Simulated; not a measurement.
Someone proposes this structure and relaxes it. [Al(Et)2]+, reference geometry (rough xTB geometry).

```xyz
15

Al    -0.0857     0.0215     0.2086
C      1.5348    -0.8018     0.9990
C      1.6172    -2.3223     0.7038
H      1.5425    -0.6404     2.0915
H      2.4367    -0.3012     0.6033
H      1.6552    -2.5228    -0.3667
H      0.7642    -2.8576     1.1205
H      2.5212    -2.7279     1.1545
C     -1.7104     0.8442    -0.5725
C     -1.4596     2.2869    -1.0839
H     -2.5114     0.8593     0.1884
H     -2.0820     0.2190    -1.4043
H     -0.7016     2.3095    -1.8664
H     -1.1381     2.9462    -0.2778
H     -2.3830     2.6873    -1.4980
```
Charge +1, spin multiplicity 1.

Method: B3LYP (VWN5)/def2-TZVP, restricted as run.

After 6 energy evaluations the energy has fallen by 1.57 kcal/mol and the intended bonds are there, in a shape that is linear. The end point (C2): very flat minimum (lowest mode 7i cm⁻¹; its symmetry is not resolved).

Final geometry:
Bonds (Å): Al1–C2 1.936, Al1–C9 1.936, C2–C3 1.545, C2–H4 1.096, C2–H5 1.096, C3–H6 1.091, C3–H7 1.091, C3–H8 1.091, C9–C10 1.545, C9–H11 1.096, C9–H12 1.096, C10–H13 1.091, C10–H14 1.091, C10–H15 1.091; angles (°): C2–Al1–C9 179.3, Al1–C2–C3 115.3, Al1–C2–H4 106.4, Al1–C2–H5 106.3, C3–C2–H4 111.2, C3–C2–H5 111.2, H4–C2–H5 105.9, C2–C3–H6 112.3, C2–C3–H7 112.2, C2–C3–H8 109.1, H6–C3–H7 108.2, H6–C3–H8 107.4, H7–C3–H8 107.4, Al1–C9–C10 115.3, Al1–C9–H11 106.4, Al1–C9–H12 106.3, C10–C9–H11 111.2, C10–C9–H12 111.2, H11–C9–H12 105.9, C9–C10–H13 112.3, C9–C10–H14 112.2, C9–C10–H15 109.1, H13–C10–H14 108.2, H13–C10–H15 107.4, H14–C10–H15 107.4.

Bonds are judged by distance (1.2 times the sum of covalent radii, 1.32 for bridging hydrogen, 1.5 where pieces are held stiffly; atoms across a flat four-ring of two O, N, S or halogen bridges, and doubly bridged s-block atoms, are not joined).
